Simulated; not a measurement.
Reactions of `[NH2][MgH]`.

Isolated molecules relaxed with PBE0-D4/def2-TZVP; ΔE leaves out vibrations. CCSD(T)/CBS is the MP2 limit (def2-TZVPP, def2-QZVPP) plus CCSD(T) − MP2 in def2-TZVPP, frozen cores. This one scheme is used for every species, atoms too. Functionals use def2-TZVPP. No spin–orbit coupling; open shells (•) take unrestricted orbitals. Elements past krypton have def2 core potentials. For Ge, In, Mg outer-core shells are correlated without core-valence functions, so the limit isn't a true one: a few kJ/mol of doubt a bond, and 10 to 20 or more in all where bonds break to atoms. Scalar relativity is left out up to krypton. One conformer a species, not always the lowest.

| reaction | HF/CBS(def2) (eV) | r2SCAN-D4 (eV) |
| --- | --- | --- |
| `[NH2][MgH]` + `B[Si](O)(F)OC` → `C[O][Mg][NH2]` + `B[SiH](O)F` | 0.15 | 0.12 |
| `[NH2][MgH]` + H• → `[NH2][Mg]`• + H₂ | -1.42 | -1.65 |
| `[NH2][MgH]` + H₂S → `[MgH][SH]` + NH₃ | -0.88 | -0.83 |
| `[NH2][MgH]` + `[F][In]([Cl])[N]([SiH3])[SiH3]` → `[NH2][Mg][N]([SiH3])[SiH3]` + `[F][InH][Cl]` | -0.91 | -0.92 |
| `[NH2][MgH]` + `[F][Al]1[SiH2][S]1` → `[F][MgH]` + `[NH2][Al]1[SiH2][S]1` | -0.46 | -0.45 |
| `[NH2][MgH]` + H₂O → `[OH][MgH]` + NH₃ | -0.75 | -0.70 |
| `[NH2][MgH]` + `C[S][GeH2][OH]` → `C[S][MgH]` + `[NH2][GeH2][OH]` | -0.33 | -0.13 |
| `[NH2][MgH]` + `[SiH3][N]([SiH3])[GeH]` → `[MgH][N]([SiH3])[SiH3]` + `[NH2][GeH]` | -0.49 | -0.45 |
| `[NH2][MgH]` → H• + `[NH2][Mg]`• | 2.22 | 3.01 |
| `[NH2][MgH]` + CH₃SH → `C[S][MgH]` + NH₃ | -0.63 | -0.61 |

Task: Give the CCSD(T)/CBS values in the same order. (Estimate.)

Result: Computed: 0.06, -1.49, -0.79, -0.82, -0.43, -0.68, -0.15, -0.40, 3.28, -0.59 eV.

Largest T1 diagnostic: 0.015, for `[F][InH][Cl]`.

Wall times of runs on species here (2 to 13 atoms): PBE0-D4/def2-TZVPP single point (24 runs), 0.05 to 23 s each on 2 to 4 threads, plus one NVIDIA H100 GPU for one of the runs; PBE0-D4/def2-TZVP vibrational analysis (22 runs), 0.15 s to 4.4 min each on 2 to 4 threads, plus one NVIDIA H100 GPU for 2 of the runs. They ran on various AMD EPYC, Arm Neoverse and Intel Xeon processors (where recorded). Some hosts and some GPUs were shared with other jobs. The program was a development build.
